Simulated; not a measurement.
Reactions of C2H8OSeSn, SMILES `C[O][SnH]([CH3])[SeH]`.

Calculated with an electronic-structure code (gas phase, PBE0-D4/def2-TZVP geometries, no zero-point term in ΔE). CCSD(T)/CBS is the MP2 limit (def2-TZVPP, def2-QZVPP) plus CCSD(T) − MP2 in def2-TZVPP, frozen cores. This one scheme is used for every species. def2 core potentials past Kr. For Se, Sn outer-core shells are correlated without core-valence functions, which leaves a few kJ/mol of doubt a bond. Scalar relativity is left out up to krypton. One conformer a species, not always the lowest.

(1) Order these by ΔE at CCSD(T)/CBS, lowest first. (Best estimate.)
A. `C[O][SnH]([CH3])[SeH]` + `CC(N)S` → `CSC(C)N` + `C[O][SnH2][SeH]`
B. `C[O][SnH]([CH3])[SeH]` + `C=C(N)Cl` → `C=C(Cl)[SeH]` + `C[O][SnH]([CH3])[NH2]`
C. `C[O][SnH]([CH3])[SeH]` + `CCBS` → `CCBSC` + `C[O][SnH2][SeH]`
D. `C[O][SnH]([CH3])[SeH]` + `SC[SiH2]S` → `S[SiH2]C[SeH]` + `C[O][SnH]([CH3])[SH]`

Largest T1 diagnostic: 0.013, for `C[O][SnH]([CH3])[SH]`.

## Answers

(1) D (+0.16 eV), A (+0.35 eV), C (+0.52 eV), B (+0.94 eV).

Wall-clock times of runs on species here: PBE0-D4/def2-TZVP vibrational analysis (6 runs), 98 s to 7.6 min each. They ran on 2 threads of Arm Neoverse V1 or Arm Neoverse V2 (where recorded). Some shared hosts; development build.
